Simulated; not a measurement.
```yaml
crystal:
  periodic: [false, false, false]
  atoms:
    - {symbol: C, position_ang: [-1.415271, -0.046852, 0.282462]}
    - {symbol: V, position_ang: [0.319039, 0.050995, -0.728403]}
    - {symbol: h, position_ang: [1.613166, -0.050623, 0.532569]}
    - {symbol: O, position_ang: [0.365912, -1.267117, -1.548986]}
    - {symbol: F, position_ang: [0.283292, 1.524419, -1.656570]}
    - {symbol: H, position_ang: [-1.474142, 0.810558, 0.957658]}
    - {symbol: H, position_ang: [-1.495415, -0.978794, 0.841062]}
    - {symbol: H, position_ang: [-2.210399, 0.007565, -0.467267]}
    - {symbol: H, position_ang: [2.219014, -0.842659, 0.686656]}
    - {symbol: H, position_ang: [1.877902, 0.741305, 1.103918]}
basis:
  gaussian: {orbitals: def2-SVP}
hamiltonian: {xc: {name: SVWN5}}
output: {forces: true}
```

```sh
$ dft run in.yaml --threads 4 --pin off --events-out ev --progress --plain --max-ram 10444MiB
```

How does the program answer? (Best estimate.)

The program gave: The input was rejected before any iteration.
```
Error: YAML parse error: error: line 6 column 16: `h` is not an element symbol (H … Og, case-exact)
 --> <input>:6:16
4 |     - {symbol: C, position_ang: [-1.415271, -0.046852, 0.282462]}
5 |     - {symbol: V, position_ang: [0.319039, 0.050995, -0.728403]}
6 |     - {symbol: h, position_ang: [1.613166, -0.050623, 0.532569]}
7 |     - {symbol: O, position_ang: [0.365912, -1.267117, -1.548986]}
8 |     - {symbol: F, position_ang: [0.283292, 1.524419, -1.656570]}
```
